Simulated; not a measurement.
```yaml
crystal:
  periodic: [false, false, false]
  atoms:
    - {symbol: Fe, position_ang: [1.067741, 0.680318, 0.716540]}
    - {symbol: Cl, position_ang: [0.583181, 0.644990, 3.300624]}
    - {symbol: O, position_ang: [0.826738, 0.714862, -1.286711]}
    - {symbol: C, position_ang: [1.365203, -0.349047, -1.855289]}
    - {symbol: C, position_ang: [1.610641, -0.179299, -3.460146]}
    - {symbol: C, position_ang: [2.225725, 1.192236, -3.023673]}
    - {symbol: C, position_ang: [1.201523, 1.728475, -2.265757]}
    - {symbol: H, position_ang: [0.466649, -1.385670, -1.571419]}
    - {symbol: H, position_ang: [2.092291, -1.088698, -1.355561]}
    - {symbol: H, position_ang: [2.352154, -0.886623, -3.557724]}
    - {symbol: H, position_ang: [0.744997, -0.036793, -4.005592]}
    - {symbol: H, position_ang: [3.327012, 1.242564, -2.565354]}
    - {symbol: H, position_ang: [2.288174, 2.080812, -4.293732]}
    - {symbol: H, position_ang: [1.801631, 2.275099, -1.268271]}
    - {symbol: H, position_ang: [0.447915, 2.005342, -2.981588]}
    - {symbol: Cl, position_ang: [3.490713, 0.854176, 0.475727]}
    - {symbol: O, position_ang: [-1.368694, 0.916924, 0.670349]}
    - {symbol: C, position_ang: [-1.762939, 1.423357, -0.639896]}
    - {symbol: C, position_ang: [-3.560051, 1.469135, -0.276097]}
    - {symbol: C, position_ang: [-3.013945, 2.374193, 1.026349]}
    - {symbol: C, position_ang: [-2.224276, 1.136353, 1.757902]}
    - {symbol: H, position_ang: [-1.796831, 0.415609, -1.377213]}
    - {symbol: H, position_ang: [-1.398413, 2.041091, -0.825705]}
    - {symbol: H, position_ang: [-3.831230, 2.510533, -0.875555]}
    - {symbol: H, position_ang: [-4.074644, 0.581254, -0.089697]}
    - {symbol: H, position_ang: [-2.650040, 3.475431, 0.850477]}
    - {symbol: H, position_ang: [-4.298807, 2.285145, 1.910635]}
    - {symbol: H, position_ang: [-1.471268, 1.603595, 2.751602]}
    - {symbol: H, position_ang: [-2.576830, 0.357591, 2.294906]}
    - {symbol: Cl, position_ang: [0.734980, 3.190822, 0.923977]}
    - {symbol: O, position_ang: [0.609989, -1.244687, 0.738111]}
    - {symbol: C, position_ang: [-0.582194, -1.963734, 1.151352]}
    - {symbol: C, position_ang: [-0.050563, -3.366916, 1.700809]}
    - {symbol: C, position_ang: [1.124333, -3.078245, 2.135462]}
    - {symbol: C, position_ang: [1.998349, -2.347990, 1.287643]}
    - {symbol: H, position_ang: [-1.280433, -1.807674, 0.109329]}
    - {symbol: H, position_ang: [-0.903654, -1.451938, 2.079771]}
    - {symbol: H, position_ang: [-0.840003, -3.616877, 2.350358]}
    - {symbol: H, position_ang: [-0.183364, -4.011182, 0.756774]}
    - {symbol: H, position_ang: [0.909585, -2.361520, 3.086851]}
    - {symbol: H, position_ang: [1.945106, -3.875230, 2.355565]}
    - {symbol: H, position_ang: [2.885019, -1.356068, 1.705267]}
    - {symbol: H, position_ang: [2.417481, -2.523916, 0.482253]}
basis:
  gaussian: {orbitals: def2-SVPD, fitting: {mean_field: def2-universal-jkfit}, point_charges: [{charge: 1.00, position_ang: [8.393, 0.795, 0.439]}]}
magnetization: {spin_polarized: true, initial_magnetization: 5}
hamiltonian: {xc: {name: PBE0}, dispersion: d4}
scf: {omitted_lower_state_checks: [starts]}
```

```sh
$ dft run in.yaml --threads 2 --pin off --events-out ev --progress --plain --max-ram 32768MiB --backend cuda --devices 0, --max-vram 18GiB
```

It prints (some lines left out):

```
Functional definition: PBE0
2211 factors; integrals over basis functions are off by at most 3.7e-1 eV
mean field evaluation 1: about -90824.5627 eV, gradient 6.2e1 eV
mean field evaluation 2: about -90800.9681 eV, gradient 9.5e1 eV
mean field evaluation 4: about -90842.3838 eV, gradient 2.1e1 eV
mean field evaluation 8: about -90844.0260 eV, gradient 7.6e-1 eV
mean field evaluation 16: about -90844.0353 eV, gradient 4.2e-2 eV
mean field evaluation 32: about -90844.0354 eV, gradient 4.6e-5 eV
mean field -90844.03536523 eV, -3338.4567233735 hartree, gradient 2.8e-5 eV, S^2 8.760267; 0 other end points of the search recorded, 0 dependent functions left out
reference -90844.03543524 eV, -3338.4567259463 hartree; 101, 96 occupied and 515, 520 virtual orbitals, 2211 factors
Total energy: -90845.55654934 eV, -3338.5126258585 hartree
Checks for a lower state left out: starts
```

Run time 24 s (2 threads of AMD EPYC 7R13 on a shared host and a share (18 GiB) of an NVIDIA H100 80GB HBM3), peak host memory 1.2 GiB.
